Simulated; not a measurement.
Bk V, 93 electrons, occupied as [Rn] 5f6.5 6f0.5 (fractional occupations, a model configuration). Method: scalar-relativistic Kohn-Sham, PBE, spin-polarised, spherical densities, finite nucleus; open shells are filled with parallel spins first (spin-orbit coupling, left out, can overturn this in heavy ions); Fermi nuclear charge, rms radius 5.82 fm (estimated from 0.836 A^(1/3) + 0.57 fm); computed with a radial shooting solver on a logarithmic mesh with Libxc functionals.

Unscreened Slater integrals over Kohn-Sham orbitals (eV). They are taken over the spin-up orbitals. Empty in this configuration: 6d.

integral     value
F0(6f,6f)   6.4877
F2(6f,6f)   3.5395
F4(6f,6f)   2.3887
F6(6f,6f)   1.7793
F0(6f,5f)   8.3312
F2(6f,5f)   1.5027
F4(6f,5f)  0.61919
F6(6f,5f)  0.37759
G0(6f,5f)  0.38960
G2(6f,5f)  0.45119
G4(6f,5f)  0.35703
G6(6f,5f)  0.28195
F0(6f,6p)   8.0711
F2(6f,6p)   2.1758
G2(6f,6p)  0.56261
G4(6f,6p)  0.43345
F0(6f,6s)   8.2042
G3(6f,6s)  0.21377
F0(6f,6d)   7.7741
F2(6f,6d)   3.0556
F4(6f,6d)   1.7366
G1(6f,6d)   2.4444
G3(6f,6d)   1.5717
G5(6f,6d)   1.1428
F0(5f,5f)   22.695
F2(5f,5f)   11.454
F4(5f,5f)   7.5338
F6(5f,5f)   5.5502
F0(5f,6p)   17.912
F2(5f,6p)   7.9502
G2(5f,6p)   4.9300
G4(5f,6p)   3.7261
F0(5f,6s)   20.383
G3(5f,6s)   6.2785
F0(5f,6d)   14.091
F2(5f,6d)   4.9048
F4(5f,6d)   2.6441
G1(5f,6d)   2.4124
G3(5f,6d)   1.9695
G5(5f,6d)   1.5345
F0(6p,6p)   15.801
F2(6p,6p)   8.7005
F0(6p,6s)   17.127
G1(6p,6s)   10.698
F0(6p,6d)   13.136
F2(6p,6d)   6.5731
G1(6p,6d)   7.3291
G3(6p,6d)   4.6577
F0(6s,6s)   19.061
F0(6s,6d)   13.746
G2(6s,6d)   3.7751
F0(6d,6d)   11.636
F2(6d,6d)   6.3357
F4(6d,6d)   4.3006

Derived for the open shells (J is the average intra-shell exchange parameter used in DFT+U). 5f: F4/F2 = 0.658, F6/F2 = 0.485, J = (286 F2 + 195 F4 + 250 F6)/6435 = 0.9530 eV. 6f: F4/F2 = 0.675, F6/F2 = 0.503, J = (286 F2 + 195 F4 + 250 F6)/6435 = 0.2988 eV.

Timing: the run behind this took 0.47 s of wall time on one thread (processor not recorded).
